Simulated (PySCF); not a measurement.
C₃H₈OSi. Atoms are numbered in the order given.

```xyz
13

Si     0.8573    -0.0102     0.0000
C      0.2695    -1.7756     0.0000
C     -1.0330    -2.0824     0.0000
O     -0.5165     0.9346     0.0000
C     -0.4975     2.3406     0.0000
H      1.6939     0.2901     1.2043
H      1.6939     0.2901    -1.2043
H      1.0052    -2.5916     0.0000
H     -1.3873    -3.1203     0.0000
H     -1.7968    -1.2964     0.0000
H      0.0108     2.7446     0.8958
H     -1.5349     2.7096     0.0000
H      0.0108     2.7446    -0.8958
```

Coordinates come from a ωB97X-D3(BJ)/def2-SVP optimisation. The values are those of a single conformer.

Level of theory: PBE/def2-TZVP run with PySCF.

Atomic charges (e):

```
atom    IAO  meta-Löwdin    Mulliken  Löwdin
----  -----  -----------  ----------  ------
Si1    0.97         0.82        0.36    0.18
C2    -0.44        -0.36  (withheld)   -0.31
C3    -0.27        -0.22       -0.24   -0.20
O4    -0.62        -0.58  (withheld)    0.07
C5    -0.21        -0.13       -0.22   -0.38
H6    -0.15        -0.12  (withheld)   -0.04
H7    -0.15        -0.12  (withheld)   -0.04
H8     0.16         0.13  (withheld)    0.14
H9     0.15         0.12        0.12    0.12
H10    0.16         0.13        0.14    0.13
H11    0.13         0.10        0.11    0.10
H12    0.15         0.12        0.12    0.11
H13    0.13         0.10        0.11    0.10
```

Task: What belongs in the gaps? (The exact figures need the calculation; the answer reports its results.)

Result: 
- C2, Mulliken: -0.21
- O4, Mulliken: -0.31
- H6, Mulliken: -0.05
- H7, Mulliken: -0.05
- H8, Mulliken: 0.11

Computed Mayer and Wiberg (Löwdin basis) orders of the bonds:
```tsv
bond	Mayer	Wiberg
Si1–C2	1.02	1.14
C2–C3	1.94	2.22
Si1–O4	1.17	1.53
O4–C5	0.99	1.55
Si1–H6	0.91	0.91
Si1–H7	0.91	0.91
C2–H8	0.92	0.84
C3–H9	0.94	0.89
C3–H10	0.94	0.88
C5–H11	0.96	0.94
C5–H12	0.96	0.94
C5–H13	0.96	0.94
```
